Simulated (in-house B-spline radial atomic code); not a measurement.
The outermost shell (largest non-relativistic mean radius) with and without relativity; Dirac values are averaged over j. Computed with a radial B-spline atomic code at the basis-set limit: non-relativistic Hartree-Fock and Dirac-Hartree-Fock, averages of the configuration (point nuclei without relativity, finite nuclei with it).

```json
{"ion": "F", "configuration": "[He] 2s2 2p5", "outermost shell": "2p", "radius non-relativistic (bohr)": "1.0848", "radius Dirac (bohr)": "1.0847", "radius change (%)": "-0.0066891", "level non-relativistic (eV)": "-19.865", "level Dirac (eV)": "-19.852", "spin-orbit splitting (eV)": "0.072615"}
{"ion": "Fe", "configuration": "[Ar] 3d6 4s2", "outermost shell": "4s", "radius non-relativistic (bohr)": "3.2416", "radius Dirac (bohr)": "3.2046", "radius change (%)": "-1.1414", "level non-relativistic (eV)": "-7.078", "level Dirac (eV)": "-7.1761", "spin-orbit splitting (eV)": "-"}
{"ion": "Zn", "configuration": "[Ar] 3d10 4s2", "outermost shell": "4s", "radius non-relativistic (bohr)": "2.8977", "radius Dirac (bohr)": "2.8484", "radius change (%)": "-1.7031", "level non-relativistic (eV)": "-7.960", "level Dirac (eV)": "-8.1263", "spin-orbit splitting (eV)": "-"}
{"ion": "Rb", "configuration": "[Kr] 5s1", "outermost shell": "?", "radius non-relativistic (bohr)": "?", "radius Dirac (bohr)": "?", "radius change (%)": "?", "level non-relativistic (eV)": "?", "level Dirac (eV)": "?", "spin-orbit splitting (eV)": "?"}
{"ion": "Sr", "configuration": "[Kr] 5s2", "outermost shell": "5s", "radius non-relativistic (bohr)": "4.633", "radius Dirac (bohr)": "4.564", "radius change (%)": "-1.4887", "level non-relativistic (eV)": "-4.856", "level Dirac (eV)": "-4.9324", "spin-orbit splitting (eV)": "-"}
{"ion": "Mo", "configuration": "[Kr] 4d5 5s1", "outermost shell": "5s", "radius non-relativistic (bohr)": "4.0787", "radius Dirac (bohr)": "3.9149", "radius change (%)": "-4.0159", "level non-relativistic (eV)": "-5.454", "level Dirac (eV)": "-5.7701", "spin-orbit splitting (eV)": "-"}
{"ion": "Ru", "configuration": "[Kr] 4d7 5s1", "outermost shell": "5s", "radius non-relativistic (bohr)": "3.8772", "radius Dirac (bohr)": "3.6971", "radius change (%)": "-4.6439", "level non-relativistic (eV)": "-5.698", "level Dirac (eV)": "-6.0737", "spin-orbit splitting (eV)": "-"}
{"ion": "Ho", "configuration": "[Xe] 4f11 6s2", "outermost shell": "?", "radius non-relativistic (bohr)": "?", "radius Dirac (bohr)": "?", "radius change (%)": "?", "level non-relativistic (eV)": "?", "level Dirac (eV)": "?", "spin-orbit splitting (eV)": "?"}
{"ion": "Tm", "configuration": "[Xe] 4f13 6s2", "outermost shell": "6s", "radius non-relativistic (bohr)": "4.5774", "radius Dirac (bohr)": "4.2785", "radius change (%)": "-6.5297", "level non-relativistic (eV)": "-4.924", "level Dirac (eV)": "-5.2872", "spin-orbit splitting (eV)": "-"}
{"ion": "Lu", "configuration": "[Xe] 4f14 5d1 6s2", "outermost shell": "?", "radius non-relativistic (bohr)": "?", "radius Dirac (bohr)": "?", "radius change (%)": "?", "level non-relativistic (eV)": "?", "level Dirac (eV)": "?", "spin-orbit splitting (eV)": "?"}
{"ion": "Tl", "configuration": "[Xe] 4f14 5d10 6s2 6p1", "outermost shell": "6p", "radius non-relativistic (bohr)": "3.9263", "radius Dirac (bohr)": "3.8471", "radius change (%)": "-2.0164", "level non-relativistic (eV)": "-5.235", "level Dirac (eV)": "-5.1198", "spin-orbit splitting (eV)": "0.94725"}
{"ion": "Cn", "configuration": "[Rn] 5f14 6d10 7s2", "outermost shell": "7s", "radius non-relativistic (bohr)": "3.6437", "radius Dirac (bohr)": "2.4988", "radius change (%)": "-31.421", "level non-relativistic (eV)": "-6.481", "level Dirac (eV)": "-12.276", "spin-orbit splitting (eV)": "-"}
{"ion": "Ts", "configuration": "[Rn] 5f14 6d10 7s2 7p5", "outermost shell": "7p", "radius non-relativistic (bohr)": "2.9825", "radius Dirac (bohr)": "2.8222", "radius change (%)": "-5.3754", "level non-relativistic (eV)": "-9.574", "level Dirac (eV)": "-10.781", "spin-orbit splitting (eV)": "9.8208"}
```

Task: Fill in the row of Rb.

Result: outermost shell: 5s; radius non-relativistic (bohr): 5.6319; radius Dirac (bohr): 5.545; radius change (%): -1.5427; level non-relativistic (eV): -3.752; level Dirac (eV): -3.8108.

Task: Fill in the row of Ho.

Result: outermost shell: 6s; radius non-relativistic (bohr): 4.6567; radius Dirac (bohr): 4.3763; radius change (%): -6.0201; level non-relativistic (eV): -4.840; level Dirac (eV): -5.1672.

Task: Fill in the row of Lu.

Result: outermost shell: 6s; radius non-relativistic (bohr): 4.2588; radius Dirac (bohr): 3.9025; radius change (%): -8.3656; level non-relativistic (eV): -5.411; level Dirac (eV): -6.0544.

Timing: 26 timed runs behind this took 0.03 to 3.8 s of wall time each (median 0.64 s), on one thread (processor not recorded).
